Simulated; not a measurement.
The gradient vanishes at this geometry of C3H10Ge (drawn as C[CH2][GeH2][CH3]) (point group Cs).

```xyz
14

C     -0.0349     1.6979    -1.4177
C     -0.6320     0.5821    -0.5710
Ge     0.6984    -0.3971     0.4899
C     -0.1365    -1.8124     1.5516
H      0.4723     2.4428    -0.7988
H     -0.8035     2.2208    -1.9941
H      0.7002     1.3118    -2.1288
H     -1.3792     0.9813     0.1216
H     -1.1524    -0.1447    -1.2023
H      1.7531    -1.0114    -0.4583
H      1.4306     0.5919     1.4252
H     -0.6412    -2.5286     0.9011
H     -0.8718    -1.3892     2.2380
H      0.6141    -2.3460     2.1360
```
Charge 0, spin multiplicity 1.

Question: A frequency calculation with PBE0/def2-TZVP, restricted follows. What does it show?

Answer: Minimum. Vibrational wavenumbers (cm⁻¹): 61, 125, 129, 218, 267, 423, 565, 568, 606, 702, 746, 841 (the lowest ones).
